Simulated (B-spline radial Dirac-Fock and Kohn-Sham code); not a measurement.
**Ac²⁺: input and output of one calculation**

ΔSCF core binding energies without Breit or QED terms, calculated with a radial atomic solver. Keys: rel is the Hamiltonian (dirac, or spin-free x2c and nr, where L3 and M5 stand for the whole 2p and 3d shells), method is hf or an exchange,correlation pair (spin-unpolarised, also for the hole states), nuc the nuclear model, radius_factor scales its radius, rmax is the box in bohr, h the logarithmic mesh step, order the B-spline order, points the quadrature points per cell, c_factor scales the speed of light, and damp, ndamp, maxit and tol steer the iteration. The run stops when the commutator error falls below 10·tol·max(1, Z/10), or the numerical noise floor, and the energy has settled to about 1e-8 Ha; the virial ratio is −V/T.

Input (task.json):

```json
{"items": [{"Z": 89, "q": 2, "cfg": [[1, 0, 2], [2, 0, 2], [2, 1, 6], [3, 0, 2], [3, 1, 6], [3, 2, 10], [4, 0, 2], [4, 1, 6], [4, 2, 10], [4, 3, 14], [5, 0, 2], [5, 1, 6], [5, 2, 10], [6, 0, 2], [6, 1, 6], [7, 0, 1]], "A": 227, "rrms": 5.6697, "do": "settings", "holes": ["K", "L3", "M5"],
  "settings": [{"rel": "dirac", "method": "hf", "nuc": "fermi", "radius_factor": 1.0, "rmax": 25.0, "h": 0.3, "order": 8, "points": 10, "c_factor": 1.0, "maxit": 60, "damp": 0.5, "ndamp": 3, "tol": 1e-08}]}]}
```

Command: `python xray2_run.py task.json out`

Ground-state iterations:

```
iter   energy (Ha)        error
   1   -25758.65698552  3.10e+00
   2   -25761.54171004  1.29e-01
   3   -25761.68184099  5.13e-02
   4   -25761.70286570  2.27e-02
   5   -25761.70713267  4.84e-03
   6   -25761.70737858  5.26e-04
   7   -25761.70738582  1.15e-04
   8   -25761.70738624  2.18e-05
   9   -25761.70738625  2.13e-06
  10   -25761.70738625  4.81e-07
```

The ground state converged in 10 iterations, with total energy -25761.70739 Ha, virial ratio 1.83176 and highest orbital energy -16.68 eV. ΔSCF binding energies: K (1s) 107429.5 eV, L3 (2p3/2) 15944.7 eV, M5 (3d5/2) 3248.4 eV.
